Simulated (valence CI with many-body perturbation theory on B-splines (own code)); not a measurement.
## Lv102+: E2, M1, M2 decay

Computed by relativistic CI+MBPT: four valence electrons over a frozen Dirac-Fock core [Ne], a basis of 11 s, 11 p, 10 d, 8 f, 5 g, 2 h functions for each j, with the one-electron correlation potential Σ1 (screened to all orders), the two-electron term Σ2, the three-electron term Σ3, Breit, model QED; selected single and double excitations, second order for the rest, scaled by the run's own slope (own B-spline code, finite nucleus).

No measured spectrum was set against this ion. As an estimate, large intervals hold to a few tenths of a per cent, small ones and those within an open d or f shell to about a per cent. Among the levels kept, up to 1100 cm⁻¹ of a level comes from second order outside the variational space, and about a tenth of that is noise between levels of different J, which matters for small intervals. The start configuration was taken from a lighter ion of the sequence.

Lines 1 to 50 of 75 in falling wavelength, among levels below 12591 eV, chosen from the decays that carry over 1 % of a level's rate. Wavelengths and rates use the calculated energies. Electric multipoles are in the length gauge, E1 and E2 with the static RPA response of the core. Weak lines are less certain than strong ones. Lines between different terms over intervals too small for the method are left out, as are lines whose strength nearly cancels.

Levels are named by their leading jj configuration (3d3/2^4 stands for four electrons in 3d with j = 3/2), which in mixed levels can hold well under half, so a name can repeat and another be missing. Letters in brackets count levels of one name in rising energy.

```
λ vac (Å)                           Upper                       Lower  Type   A (s⁻¹)  Branch %
    19.57      (3s 3p1/2 3p3/2 3d5/2) J=5  (3s 3p1/2 3p3/2 3d3/2) J=4    M1  1.47e+09       1.7
    3.444  (3s 3p1/2 3p3/2 3d5/2) J=4 [a]      (3s 3p1/2^2 3d5/2) J=3    M1  1.97e+11      11.5
    3.420  (3s 3p1/2 3p3/2 3d5/2) J=3 [a]      (3s 3p1/2^2 3d5/2) J=2    M1  8.43e+10       1.1
    3.419  (3s 3p1/2 3p3/2 3d3/2) J=3 [a]      (3s 3p1/2^2 3d3/2) J=2    M1  1.02e+11       1.2
    3.417  (3s 3p1/2 3p3/2 3d3/2) J=0 [a]      (3s 3p1/2^2 3d3/2) J=1    M1  2.01e+11       6.1
    3.414  (3s 3p1/2 3p3/2 3d3/2) J=1 [a]      (3s 3p1/2^2 3d3/2) J=1    M1  1.91e+11       2.7
    3.408      (3s 3p1/2 3p3/2 3d5/2) J=5      (3s 3p1/2^2 3d5/2) J=3    E2  4.23e+10      47.6
    3.396  (3s 3p1/2 3p3/2 3d5/2) J=1 [a]      (3s 3p1/2^2 3d5/2) J=2    M1  1.80e+11       2.2
    3.393  (3s 3p1/2 3p3/2 3d5/2) J=3 [a]      (3s 3p1/2^2 3d5/2) J=3    M1  1.33e+11       1.8
    3.390      (3s 3p1/2 3p3/2 3d3/2) J=4      (3s 3p1/2^2 3d3/2) J=2    E2  4.66e+10       9.5
    3.388          (3s^2 3p3/2 3d5/2) J=4      (3s^2 3p1/2 3d5/2) J=3    M1  1.85e+11      42.5
    3.388          (3s^2 3p3/2 3d5/2) J=4      (3s^2 3p1/2 3d5/2) J=3    E2  1.76e+10       4.0
    3.383          (3s^2 3p3/2 3d5/2) J=4      (3s^2 3p1/2 3d5/2) J=2    E2  3.32e+10       7.6
    3.378          (3s^2 3p1/2 3p3/2) J=1          (3s^2 3p1/2^2) J=0    M1  2.45e+11     100.0
    3.366          (3s^2 3p1/2 3p3/2) J=2          (3s^2 3p1/2^2) J=0    E2  4.31e+10     100.0
    3.358              (3s^2 3p3/2^2) J=2      (3s^2 3p1/2 3p3/2) J=2    M1  1.86e+11      17.6
    3.358              (3s^2 3p3/2^2) J=2      (3s^2 3p1/2 3p3/2) J=2    E2  7.57e+10       7.2
    3.347              (3s^2 3p3/2^2) J=2      (3s^2 3p1/2 3p3/2) J=1    M1  1.85e+11      17.6
    3.347              (3s^2 3p3/2^2) J=2      (3s^2 3p1/2 3p3/2) J=1    E2  3.25e+10       3.1
    3.342          (3s^2 3p3/2 3d5/2) J=3      (3s^2 3p1/2 3d5/2) J=3    M1  1.02e+11       1.3
    3.337          (3s^2 3p3/2 3d5/2) J=3      (3s^2 3p1/2 3d5/2) J=2    M1  8.18e+10       1.0
    3.326              (3s^2 3p3/2^2) J=0      (3s^2 3p1/2 3p3/2) J=2    E2  1.11e+11      12.6
    3.317          (3s^2 3p3/2 3d5/2) J=1      (3s^2 3p1/2 3d5/2) J=2    M1  1.87e+11       3.1
    3.314              (3s^2 3p3/2^2) J=0      (3s^2 3p1/2 3p3/2) J=1    M1  3.80e+11      43.0
    3.126      (3s 3p1/2 3p3/2 3d5/2) J=5      (3s^2 3p1/2 3d5/2) J=3    M2  1.95e+09       2.2
    3.097          (3s 3p1/2^2 3p3/2) J=2          (3s^2 3p1/2^2) J=0    M2  2.02e+09       2.7
    2.823      (3s 3p1/2 3p3/2 3d3/2) J=4      (3s^2 3p1/2 3p3/2) J=2    E2  7.91e+10      16.1
    2.816      (3s 3p1/2 3d3/2 3d5/2) J=5      (3s^2 3p1/2 3d5/2) J=3    E2  9.33e+10       2.2
    2.813       (3p1/2^2 3d3/2 3d5/2) J=3      (3s 3p1/2^2 3d5/2) J=2    E2  4.81e+10       1.1
    2.807          (3s 3p1/2^2 3d3/2) J=2          (3s^2 3p1/2^2) J=0    E2  9.81e+10      42.3
    2.800           (3p1/2^2 3d3/2^2) J=2      (3s 3p1/2^2 3d3/2) J=2    E2  1.86e+11      13.4
    2.798       (3p1/2^2 3d3/2 3d5/2) J=4      (3s 3p1/2^2 3d5/2) J=2    E2  9.02e+10       1.9
    2.795       (3p1/2^2 3d3/2 3d5/2) J=3      (3s 3p1/2^2 3d5/2) J=3    E2  8.06e+10       1.8
    2.792      (3s 3p1/2 3d3/2 3d5/2) J=0      (3s^2 3p1/2 3d5/2) J=2    E2  9.58e+10       1.2
    2.791           (3p1/2^2 3d3/2^2) J=2      (3s 3p1/2^2 3d3/2) J=1    E2  8.36e+10       6.0
    2.783       (3p1/2^2 3d3/2 3d5/2) J=2      (3s 3p1/2^2 3d5/2) J=3    E2  1.09e+11       2.3
    2.780       (3p1/2^2 3d3/2 3d5/2) J=4      (3s 3p1/2^2 3d5/2) J=3    E2  4.98e+10       1.0
    2.775       (3p1/2^2 3d3/2 3d5/2) J=1      (3s 3p1/2^2 3d5/2) J=3    E2  1.30e+11       2.6
    2.770           (3p1/2^2 3d3/2^2) J=0      (3s 3p1/2^2 3d3/2) J=2    E2  2.82e+11      26.8
    2.453  (3s 3p1/2 3p3/2 3d5/2) J=3 [a]      (3s^2 3p1/2 3p3/2) J=1    E2  1.18e+11       1.6
    2.451      (3s 3p1/2 3d5/2^2) J=2 [a]      (3s^2 3p1/2 3d5/2) J=2    E2  1.98e+11       2.1
    2.446  (3s 3p1/2 3p3/2 3d5/2) J=4 [b]      (3s^2 3p1/2 3p3/2) J=2    E2  2.33e+11       1.3
    2.441  (3s 3p1/2 3p3/2 3d5/2) J=1 [a]      (3s^2 3p1/2 3p3/2) J=1    E2  2.53e+11       3.0
    2.440           (3p1/2^2 3d5/2^2) J=4      (3s 3p1/2^2 3d5/2) J=2    E2  1.81e+11       2.2
    2.440      (3s 3p1/2 3d5/2^2) J=3 [a]      (3s^2 3p1/2 3d5/2) J=3    E2  1.22e+11       1.4
    2.437  (3s 3p1/2 3d3/2 3d5/2) J=3 [b]      (3s^2 3p1/2 3d3/2) J=2    E2  2.79e+11       2.0
    2.437       (3p1/2^2 3d3/2 3d5/2) J=3      (3s 3p1/2^2 3d3/2) J=2    E2  1.66e+11       3.6
    2.437      (3s 3p1/2 3d5/2^2) J=4 [b]      (3s^2 3p1/2 3d5/2) J=3    E2  5.11e+11       5.6
    2.434  (3s 3p1/2 3d3/2 3d5/2) J=4 [b]      (3s^2 3p1/2 3d3/2) J=2    E2  3.06e+11       1.7
    2.433      (3s 3p1/2 3d5/2^2) J=3 [b]      (3s^2 3p1/2 3d5/2) J=2    E2  4.50e+11       3.6
```

Cost: the run behind this took 2.2 min of wall time on one thread of Arm Neoverse V1. The host was shared with other jobs, which can slow a run.
